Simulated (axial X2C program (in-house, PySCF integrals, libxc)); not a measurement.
**How long does AtSe take?**

A bond scan computed with an axial X2C code built on PySCF integrals. Basis: At dyall-cv3z [12s14p10d5f1g], Se dyall-cv3z [8s9p6d4f1g] (cores contracted in-house).

Input:
```json
{"zs": [85, 34], "q": 0, "bas": ["dyall-cv3z", "dyall-cv3z"], "levels": ["PBE0", "HF", "r2SCAN"], "cc": true, "r0": 2.63, "thr": -1.0, "nmax": 90, "npts": 10, "nst": 2, "ntry": 6}
```
```bash
python so2c.py task.json out
```

Keys: zs atomic numbers; q charge; bas basis sets; levels methods; cc coupled cluster on or off; r0 starting distance in Å; thr threshold in hartree for freezing inner shells (an s shell follows its p shell); nmax most natural virtual spinors; npts points on the curve; nst determinants followed; ntry starts of the search. HF also brings MP2.

Hardware: 1 thread of Arm Neoverse V2, with other jobs on the host.

Wall time of one point of each curve, integrals apart:

```
Hamiltonian                                level  points  seconds a point
  spin-free                                 PBE0       7             0.83
  spin-free                                   HF       7             0.79
  spin-free  CCSD(T) (13 electrons, 90 virtuals)       7              5.2
  spin-free                               r2SCAN       7             0.79
         2c                                 PBE0       7              1.5
         2c                                   HF       7              1.8
         2c  CCSD(T) (13 electrons, 90 virtuals)       7              6.9
         2c                               r2SCAN       7             0.82
```

The rest:

Search with its distance optimisation 59 s, atoms 7.4 s, whole task 200 s. Coupled cluster runs on the points near the minimum only. The program drops outer points, and coupled cluster, when its time limit (not in the input) nears; MP2, further determinants and curves that did not converge are not in the table.
